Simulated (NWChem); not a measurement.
System: C₂H₉BS; SMILES of its parts B.CSC

```xyz
13

B     -0.0026     1.7941     0.2876
H     -1.0243     2.2846    -0.1661
H     -0.0025     1.6191     1.4980
H      1.0181     2.2872    -0.1657
C     -1.3831    -0.8110     0.3105
S     -0.0001     0.0142    -0.4925
C      1.3850    -0.8072     0.3107
H     -1.3135    -0.6770     1.3993
H     -1.3982    -1.8754     0.0387
H     -2.2946    -0.3219    -0.0574
H      1.3150    -0.6733     1.3994
H      2.2953    -0.3158    -0.0573
H      1.4030    -1.8716     0.0390
```
Atoms are numbered in this order, from 1.

Results from NWChem. Pople sets run with spherical d functions. All runs use the structure optimised with PBE0/def2-SVP. Atomic charges in e: unrestrained fits to the electrostatic potential beside Mulliken populations; buried atoms are poorly determined by the fit.

Question: Predict the results for Hartree-Fock/6-31G*. Quantities: ESP B1; Mulliken B1; ESP C5; Mulliken C5; ESP S6; Mulliken S6; ESP C7; Mulliken C7; relative RMS misfit of the potential (%).

Answer: 
```json
{
  "ESP B1": "0.23",
  "Mulliken B1": "-0.08",
  "ESP C5": "0.06",
  "Mulliken C5": "-0.66",
  "ESP S6": "0.00",
  "Mulliken S6": "0.37",
  "ESP C7": "0.06",
  "Mulliken C7": "-0.66",
  "relative RMS misfit of the potential (%)": "29"
}
```
